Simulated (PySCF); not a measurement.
# Ions at one geometry of [Bi(Cp)]2+

PySCF 2.14.0, RKS PBE0, Bi def2-SVP with ECP60, C def2-SVP, H def2-SVP; non-relativistic Hamiltonian with scalar-relativistic core potentials where named; density fitting; no spin-orbit coupling; singlets restricted, open shells unrestricted. The geometry is relaxed for charge +2, singlet, vacuum:

```xyz
11

Bi    0.0000    0.0000   -0.5583
C     1.2237    0.0000    1.6016
C     0.3782    1.1639    1.6016
C    -0.9900    0.7193    1.6016
C    -0.9900   -0.7193    1.6016
C     0.3782   -1.1639    1.6016
H     2.3188    0.0000    1.6553
H     0.7165    2.2053    1.6553
H    -1.8759    1.3629    1.6553
H    -1.8759   -1.3629    1.6553
H     0.7165   -2.2053    1.6553
```

Energies count from the relaxed state; an electron taken off or put on is at rest in vacuum. Charges and spins are Mulliken's.

```csv
state,energy (eV),spin squared,charge on Bi1 (e),spin on Bi1 (e),dipole about the centre of mass (D)
"charge +2, singlet, vacuum",0.00,0.00,1.20,0.00,4.53
"charge +3, doublet, vacuum",20.96,0.76,1.55,0.24,8.64
```

Task: What does the state charge +1, doublet, vacuum give?

Result: energy (eV) -10.91, spin squared 0.75, charge on Bi1 (e) 0.67, spin on Bi1 (e) 0.83, dipole about the centre of mass (D) 2.36.

With an electron taken off (doublet) the charges change, summed by element, by Bi +0.35 e, C +0.33 e, H +0.32 e. The vertical ionisation energy is 20.96 eV, against −ε(HOMO) = 18.92 eV of the relaxed state. The level lies 2.0 eV too high, as is usual for semilocal functionals and global hybrids, which keep a self-interaction error.

With an electron put on (doublet) the charges change, summed by element, by Bi -0.52 e, C -0.16 e, H -0.32 e. The vertical electron affinity is 10.91 eV, against −ε(LUMO) = 12.81 eV of the relaxed state.

Open shells may have lower solutions than those found.

Cost: 4 timed runs behind this (inputs of 11 atoms) needed 5.6 to 25 s of wall time each, on 2 threads of Arm Neoverse V1. The hosts were shared with other jobs, which can slow a run.
